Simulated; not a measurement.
All-electron atom: Ne2+ in [He] 2s2 2p4.

All-electron calculation, Dirac Kohn-Sham, PBE, spin-unpolarised, spherical densities, point nucleus; open shells fill j = l - 1/2 first. Program: a radial shooting solver on a logarithmic mesh with Libxc functionals.

Energy parts (eV):
part                     energy
total                 -3444.983
kinetic                3446.778
electron-nucleus      -7982.078
Hartree                1393.104
exchange-correlation   -302.786

Orbitals (lengths in bohr, moments of r in powers of bohr; <r^-3> diverges for s and p1/2; r(max) is where P^2 peaks):
orbital  occ.  eigenvalue (eV)     <r^4>  r(max)  <r^-3>
1s1/2       2        -881.3886  0.002946  0.1026       -
2s1/2       2         -78.1164     1.262  0.6595       -
2p1/2       2         -54.8986     1.551  0.5813       -
2p3/2       2         -54.7630     1.562  0.5825   14.53

The highest occupied level is 2p3/2 at -54.763 eV. For comparison, the ionisation energy in NIST's Atomic Spectra Database is 63.423 eV (measured). In exact Kohn-Sham theory the highest level is minus the ionisation energy, but local and semilocal functionals leave it too shallow, through self-interaction and a potential that decays too fast; potentials with the right tail come closer. The density falls to 0.001 e/bohr^3 at r = 2.38 bohr.

Beside tabulated values, note that spin-unpolarised runs miss the spin-polarisation part of the exchange energy of open shells.

The run behind this took 0.06 s of wall time on one thread (processor not recorded).
